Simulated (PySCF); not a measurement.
Job file and geometry (Å, from PBE0-D3(BJ)/def2-SVP) of an NMR shielding run on `[CH3][Sb]([CH3])([CH3])->[In]([Cl])([Cl])[Cl]`, C₃H₉Cl₃InSb, GIAO wB97X-D/pcSseg-1 In:def2-TZVP Sb:def2-TZVP NMR shielding, core potentials past Kr, else non-relativistic, gas phase (PySCF); density fitting, a coarse starting grid and PySCF grid level 2 are the driver's defaults:

```
$ OMP_NUM_THREADS=1 python probes_run.py task.json out

{"job": {"kind": "nmr", "xc": "wB97X-D", "basis": {"default": "pcSseg-1", "In": "def2-TZVP", "Sb": "def2-TZVP"}, "pop": false}, "charge": 0, "multiplicity": 1}
In     0.180182    -0.012584    -2.831467
Sb     0.084566    -0.005902     0.024448
C      1.100765     1.541559     1.091484
C     -1.926854     0.228513     0.695212
C      0.717398    -1.760818     1.065910
H      0.923310     1.429815     2.170032
H      0.723780     2.514697     0.748667
H      2.176808     1.478716     0.880578
H     -2.320042     1.168666     0.285084
H     -2.525042    -0.607503     0.308160
H     -1.963244     0.245333     1.792900
H      0.157471    -2.621339     0.675146
H      1.789467    -1.919499     0.887581
H      0.529418    -1.646078     2.142274
Cl     2.416092    -0.014130    -3.552682
Cl    -1.043039     1.982699    -3.160625
Cl    -1.049574    -2.002725    -3.162483
```

Q: Write the output of this run.

A: 
```
coarse grid: 72848 points
cycle   1  E = -1928.2199118470  dE = -6.878e+01  |g| = 3.629e+00  |ddm| = 4.827e+01
cycle   2  E = -1926.6120330610  dE =  1.608e+00  |g| = 4.442e+00  |ddm| = 1.492e+01
cycle   3  E = -1930.8587698790  dE = -4.247e+00  |g| = 5.495e-01  |ddm| = 1.216e+01
cycle   4  E = -1930.9155021178  dE = -5.673e-02  |g| = 3.067e-01  |ddm| = 8.491e-01
cycle   5  E = -1930.9313203156  dE = -1.582e-02  |g| = 3.468e-02  |ddm| = 2.588e-01
cycle   6  E = -1930.9316484350  dE = -3.281e-04  |g| = 1.391e-02  |ddm| = 6.162e-02
cycle   7  E = -1930.9317089078  dE = -6.047e-05  |g| = 3.232e-03  |ddm| = 2.187e-02
cycle   8  E = -1930.9317132467  dE = -4.339e-06  |g| = 9.688e-04  |ddm| = 6.800e-03
final grid: 145304 points
cycle   9  E = -1930.9348225043  dE = -2.713e-05  |g| = 3.611e-03  |ddm| = 3.135e-02
cycle  10  E = -1930.9348231976  dE = -6.934e-07  |g| = 2.816e-03  |ddm| = 6.288e-03
cycle  11  E = -1930.9348244200  dE = -1.222e-06  |g| = 2.412e-04  |ddm| = 3.637e-03
cycle  12  E = -1930.9348244345  dE = -1.448e-08  |g| = 8.106e-05  |ddm| = 3.532e-04
cycle  13  E = -1930.9348244364  dE = -1.955e-09  |g| = 1.718e-05  |ddm| = 1.502e-04
cycle  14  E = -1930.9348244366  dE = -1.396e-10  |g| = 5.871e-06  |ddm| = 3.995e-05
converged SCF energy = -1930.9348244366

GIAO shielding tensors (ppm)
atom      isotropic    diamagn.    paramagn.     s11        s22        s33       span
  0 In         nan         nan         nan        nan        nan        nan        nan
  1 Sb         nan         nan         nan        nan        nan        nan        nan
  2 C      183.370     252.322     -68.952    178.484    178.911    192.713     14.229
  3 C      183.733     252.860     -69.127    179.290    179.660    192.251     12.961
  4 C      183.391     252.359     -68.968    178.548    178.949    192.676     14.128
  5 H       30.603      30.826      -0.223     24.273     27.413     40.123     15.850
  6 H       30.310      30.721      -0.411     23.896     28.092     38.942     15.046
  7 H       30.371      30.513      -0.142     24.117     27.671     39.325     15.208
  8 H       30.179      30.943      -0.764     23.602     28.439     38.497     14.895
  9 H       30.255      30.951      -0.696     23.949     28.176     38.641     14.692
 10 H       30.625      30.985      -0.360     24.257     27.343     40.276     16.020
 11 H       30.244      30.730      -0.486     23.632     28.321     38.779     15.147
 12 H       30.401      30.526      -0.125     24.291     27.535     39.375     15.084
 13 H       30.604      30.830      -0.226     24.273     27.406     40.134     15.861
 14 Cl     964.124    1148.822    -184.698    908.593    912.503   1071.276    162.683
 15 Cl     947.800    1149.482    -201.682    884.236    901.131   1058.031    173.795
 16 Cl     948.224    1149.469    -201.245    884.665    900.970   1059.036    174.371
```

In, Sb is described by an effective core potential, so it has no shielding of its own here; spin–orbit effects on the atoms bonded to it, which can be large, are absent, and the values of these neighbours are rough. The averaged Cl atoms aren't alike in the static structure (σ from 948 to 964 ppm); the average presumes fast exchange among these sites.

Size and cost of the density-fitted run: 268 basis functions, 86 s wall time on 1 thread of an AMD EPYC 7R43 64-Core, shared host; peak memory 1.6 GiB.
